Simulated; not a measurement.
Reactions of `CC(O)=N[SiH3]`.

Computed with an electronic-structure code on PBE0-D4/def2-TZVP structures; ΔE is electronic, products minus reactants. CCSD(T)/CBS is the MP2 limit (def2-TZVPP, def2-QZVPP) plus CCSD(T) − MP2 in def2-TZVPP, frozen cores. This one scheme is used for every species. Double bonds are as drawn, so ΔE can hold a change between cis and trans. For Ga outer-core shells are correlated without core-valence functions, which leaves a few kJ/mol of doubt a bond. Scalar relativity is left out up to krypton. Each species was taken in one conformer, which may not be the lowest.

```tsv
reaction	MP2/CBS(def2) (kJ/mol)	CCSD(T)/CBS(def2) (kJ/mol)
`C/C(O)=N\[SiH3]` + `[AlH2][SiH2]O[SiH3]` → `[AlH2][SiH]([SiH3])O[SiH3]` + `CC(=N)O`	50	40
`C/C(O)=N\[SiH3]` + `ClC1C=C1` → `[SiH3]C1(Cl)C=C1` + `CC(=N)O`	48	47
`C/C(O)=N\[SiH3]` + H₂ → `C/C=N\[SiH3]` + H₂O	-5	-9
`C/C(O)=N\[SiH3]` + `N=[C](O)[GaH2]` → `O/[C]([GaH2])=N/[SiH3]` + `CC(=N)O`	-18	-19
`C/C(O)=N\[SiH3]` → `C=NCO[SiH3]`	71	63
`C/C(O)=N\[SiH3]` + ethanol → `CCO[SiH3]` + `CC(=N)O`	-43	-44
```

Largest T1 diagnostic: 0.015, for `O/[C]([GaH2])=N/[SiH3]`.

Wall times of runs on species here (2 to 14 atoms): CCSD(T)/def2-QZVPP single point (2 runs), 0.15 to 1.4 s each on 2 threads; CCSD(T)/def2-TZVPP single point (14 runs), 0.1 s to 4.5 min each on 2 to 4 threads. They ran on various Arm Neoverse and Intel Xeon processors (where recorded). Some hosts were shared, so the times are rough. The program was a development build.
